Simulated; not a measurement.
Species: Se. Configuration: [Ar] 3d10 4s1 4p4 5p1 (not the ground configuration).

Calculated with a radial shooting solver on a logarithmic mesh with Libxc functionals: scalar-relativistic Kohn-Sham, PBEsol, spin-polarised, spherical densities, point nucleus; open shells are filled with parallel spins first.

Energy parts (eV):
part                       energy
total                  -66059.739
kinetic                 67403.681
electron-nucleus      -159064.995
Hartree                 27939.696
exchange-correlation    -2338.121

Orbitals (lengths in bohr, moments of r in powers of bohr; r(90%) holds 90 % of the orbital's charge):
\begin{tabular}{lrrr}
orbital & occ. & eigenvalue (eV) & r(90%) \\ \hline
1s up & 1 & -12503.41 & 0.0789 \\
1s down & 1 & -12503.18 & 0.0789 \\
2s up & 1 & -1613.876 & 0.303 \\
2s down & 1 & -1613.746 & 0.303 \\
2p up & 3 & -1420.878 & 0.279 \\
2p down & 3 & -1420.695 & 0.279 \\
3s up & 1 & -221.0974 & 0.857 \\
3s down & 1 & -220.8096 & 0.856 \\
3p up & 3 & -160.7734 & 0.904 \\
3p down & 3 & -160.4415 & 0.901 \\
3d up & 5 & -61.1570 & 1.05 \\
3d down & 5 & -60.6727 & 1.04 \\
4s up & 1 & -24.8764 & 2.55 \\
4s down & 0 & -21.8298 & 2.59 \\
4p up & 3 & -13.1808 & 3.12 \\
4p down & 1 & -10.3656 & 3.30 \\
5p up & 1 & -1.4065 & 11.1 \\
\end{tabular}

The highest occupied level is 5p up at -1.407 eV. The configuration is held as typed, so some empty levels lie below it. Summed over all electrons, <r^2> = 97.44 bohr^2, which gives a Langevin (diamagnetic) susceptibility term of -77.2 x 10^-6 cm^3/mol.

Cost: the run behind this took 0.21 s of wall time on one thread (processor not recorded).
